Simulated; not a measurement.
# Molecular dynamics of BF$_{3}$H$_{2}$

input.yaml

```yaml
crystal:
  periodic: [false, false, false]
  atoms:
    - { symbol: B, position_ang: [0.013753, -0.259658, 0.008381] }
    - { symbol: F, position_ang: [0.014352, 0.071988, 1.577785] }
    - { symbol: F, position_ang: [1.152052, 0.14595, -0.531444] }
    - { symbol: F, position_ang: [-1.144719, 0.100164, -0.520885] }
    - { symbol: H, position_ang: [0.041195, -1.561889, 0.328507] }
    - { symbol: H, position_ang: [0.034765, -1.022454, 1.271856] }
basis:
  gaussian: { orbitals: def2-SVP }
hamiltonian:
  xc: pbe0
  dispersion: d4
md:
  timestep: 0.5
  n_steps: 200
  ensemble: nve
  temperature: 300.0
  initial_velocities: maxwell_boltzmann
  seed: 4970
```

Run as:

```bash
$ dft run input.yaml --threads 1 --pin off --max-ram 2048MiB --backend cpu --events-out ev --progress --plain --runs-dir out
```

It starts at the highest image of a converged band, a first-order saddle point between two minima.

Output, in part (step lines, the closing report, with atoms numbered from 0):

```
md step     0: t =     0.00 fs  T =   300.0 K  F+E_penalty+E_count = -8846.17104525 eV  E_kin = 0.155112 eV  conserved = -8846.01593325 eV  (23 SCF iters)
md step     1: t =     0.50 fs  T =   299.5 K  F+E_penalty+E_count = -8846.17079093 eV  E_kin = 0.154873 eV  conserved = -8846.01591797 eV  (29 SCF iters)
md step     2: t =     1.00 fs  T =   298.4 K  F+E_penalty+E_count = -8846.17018048 eV  E_kin = 0.154285 eV  conserved = -8846.01589560 eV  (29 SCF iters)
md step     3: t =     1.50 fs  T =   297.2 K  F+E_penalty+E_count = -8846.16955133 eV  E_kin = 0.153682 eV  conserved = -8846.01586905 eV  (28 SCF iters)
md step     4: t =     2.00 fs  T =   296.8 K  F+E_penalty+E_count = -8846.16932589 eV  E_kin = 0.153483 eV  conserved = -8846.01584263 eV  (29 SCF iters)
md step     5: t =     2.50 fs  T =   298.1 K  F+E_penalty+E_count = -8846.16994642 eV  E_kin = 0.154125 eV  conserved = -8846.01582168 eV  (29 SCF iters)
md step     6: t =     3.00 fs  T =   301.7 K  F+E_penalty+E_count = -8846.17179507 eV  E_kin = 0.155983 eV  conserved = -8846.01581192 eV  (29 SCF iters)
md step     7: t =     3.50 fs  T =   308.1 K  F+E_penalty+E_count = -8846.17511098 eV  E_kin = 0.159293 eV  conserved = -8846.01581794 eV  (28 SCF iters)
[... lines left out ...]
Total energy: -8846.55585617 eV, -325.1049313034 hartree
Atom 0 at     0.003773    -0.279258    -1.389404 Å, force    -0.672006    -0.456131     0.086502 eV/Å
Atom 1 at     0.053624     0.314166     2.816125 Å, force     0.024502     0.062911    -1.229018 eV/Å
Atom 2 at     1.056507    -0.025757    -0.683823 Å, force     1.687884     0.177102     0.041269 eV/Å
Atom 3 at    -1.081562    -0.076717    -0.693270 Å, force    -1.175619     0.058616    -0.150926 eV/Å
Atom 4 at    -0.018669    -0.738765    -2.503883 Å, force     0.158967     0.230052     0.114265 eV/Å
Atom 5 at     0.071914     0.370188     1.875647 Å, force    -0.023729    -0.072551     1.137909 eV/Å
Dipole moment:     0.025354    -0.039084    -0.642921 e Å
```

The steps, from the saved trajectory:

```json
{"time (fs)": "0", "T (K)": "300", "potential energy less start (eV)": "0.000", "conserved less start (meV/atom)": "0.00"}
{"time (fs)": "3", "T (K)": "302", "potential energy less start (eV)": "-0.001", "conserved less start (meV/atom)": "0.02"}
{"time (fs)": "6", "T (K)": "375", "potential energy less start (eV)": "-0.039", "conserved less start (meV/atom)": "0.01"}
{"time (fs)": "9", "T (K)": "605", "potential energy less start (eV)": "-0.158", "conserved less start (meV/atom)": "-0.02"}
{"time (fs)": "12", "T (K)": "865", "potential energy less start (eV)": "-0.292", "conserved less start (meV/atom)": "0.01"}
{"time (fs)": "15", "T (K)": "1151", "potential energy less start (eV)": "-0.441", "conserved less start (meV/atom)": "-0.07"}
{"time (fs)": "18", "T (K)": "1289", "potential energy less start (eV)": "-0.512", "conserved less start (meV/atom)": "-0.07"}
{"time (fs)": "21", "T (K)": "1299", "potential energy less start (eV)": "-0.517", "conserved less start (meV/atom)": "0.01"}
{"time (fs)": "24", "T (K)": "1321", "potential energy less start (eV)": "-0.528", "conserved less start (meV/atom)": "0.00"}
{"time (fs)": "27", "T (K)": "1298", "potential energy less start (eV)": "-0.517", "conserved less start (meV/atom)": "-0.06"}
{"time (fs)": "30", "T (K)": "1266", "potential energy less start (eV)": "-0.500", "conserved less start (meV/atom)": "-0.03"}
{"time (fs)": "33", "T (K)": "1241", "potential energy less start (eV)": "-0.487", "conserved less start (meV/atom)": "0.03"}
{"time (fs)": "36", "T (K)": "1200", "potential energy less start (eV)": "-0.466", "conserved less start (meV/atom)": "0.00"}
{"time (fs)": "39", "T (K)": "1171", "potential energy less start (eV)": "-0.451", "conserved less start (meV/atom)": "-0.07"}
{"time (fs)": "42", "T (K)": "1152", "potential energy less start (eV)": "-0.441", "conserved less start (meV/atom)": "-0.03"}
{"time (fs)": "45", "T (K)": "1158", "potential energy less start (eV)": "-0.443", "conserved less start (meV/atom)": "0.03"}
{"time (fs)": "48", "T (K)": "1214", "potential energy less start (eV)": "-0.473", "conserved less start (meV/atom)": "-0.02"}
{"time (fs)": "51", "T (K)": "1229", "potential energy less start (eV)": "-0.481", "conserved less start (meV/atom)": "-0.07"}
{"time (fs)": "54", "T (K)": "1223", "potential energy less start (eV)": "-0.477", "conserved less start (meV/atom)": "-0.02"}
{"time (fs)": "57", "T (K)": "1239", "potential energy less start (eV)": "-0.485", "conserved less start (meV/atom)": "0.04"}
{"time (fs)": "60", "T (K)": "1244", "potential energy less start (eV)": "-0.488", "conserved less start (meV/atom)": "-0.01"}
{"time (fs)": "63", "T (K)": "1232", "potential energy less start (eV)": "-0.482", "conserved less start (meV/atom)": "-0.07"}
{"time (fs)": "66", "T (K)": "1180", "potential energy less start (eV)": "-0.455", "conserved less start (meV/atom)": "-0.03"}
{"time (fs)": "69", "T (K)": "1124", "potential energy less start (eV)": "-0.426", "conserved less start (meV/atom)": "0.04"}
{"time (fs)": "72", "T (K)": "1166", "potential energy less start (eV)": "-0.448", "conserved less start (meV/atom)": "-0.02"}
{"time (fs)": "75", "T (K)": "1187", "potential energy less start (eV)": "-0.459", "conserved less start (meV/atom)": "-0.07"}
{"time (fs)": "78", "T (K)": "1177", "potential energy less start (eV)": "-0.453", "conserved less start (meV/atom)": "-0.01"}
{"time (fs)": "81", "T (K)": "1187", "potential energy less start (eV)": "-0.458", "conserved less start (meV/atom)": "0.05"}
{"time (fs)": "84", "T (K)": "1183", "potential energy less start (eV)": "-0.456", "conserved less start (meV/atom)": "-0.01"}
{"time (fs)": "87", "T (K)": "1219", "potential energy less start (eV)": "-0.476", "conserved less start (meV/atom)": "-0.07"}
{"time (fs)": "90", "T (K)": "1225", "potential energy less start (eV)": "-0.479", "conserved less start (meV/atom)": "-0.02"}
{"time (fs)": "93", "T (K)": "1150", "potential energy less start (eV)": "-0.439", "conserved less start (meV/atom)": "0.03"}
{"time (fs)": "96", "T (K)": "1126", "potential energy less start (eV)": "-0.428", "conserved less start (meV/atom)": "-0.04"}
{"time (fs)": "99", "T (K)": "1075", "potential energy less start (eV)": "-0.401", "conserved less start (meV/atom)": "-0.06"}
```

All steps were run. The conserved energy stayed within 0.083 meV per atom of its start (net change -0.022 meV per atom), so the integration is sound. The kinetic energy rose, since the run started high on the potential surface and went downhill. It ends in pieces (BF2H + FH), so much of that is their flight and rotation, not heat. A run of 0.1 ps of so small a system gives no equilibrium averages. The orbitals stay closed-shell, which can raise the energy where a bond breaks towards radicals; this wasn't checked here.

Between its relaxed ends the band would form B1–H5, F2–H6 and break B1–F2, H5–H6. These pairs go: B1–H5 1.34 → 1.21 Å, F2–H6 1.14 → 0.94 Å, B1–F2 1.60 → 4.25 Å, H5–H6 1.09 → 4.52 Å. In the last frame they stand as after the step (other bonds may differ from the relaxed reactants and products). It ends as BF2H + FH. Pairs count as bonded within 1.25 times the sum of covalent radii (0.12 Å more for H–H).

Last frame:

```xyz
6
Properties=species:S:1:pos:R:3
B 0.004 -0.279 -1.389
F 0.054 0.314 2.816
F 1.056 -0.026 -0.684
F -1.082 -0.077 -0.693
H -0.019 -0.739 -2.504
H 0.072 0.370 1.876
```

Run time: 5.5 min on 1 thread of Arm Neoverse V1 (shared host), peak memory 0.12 GiB.
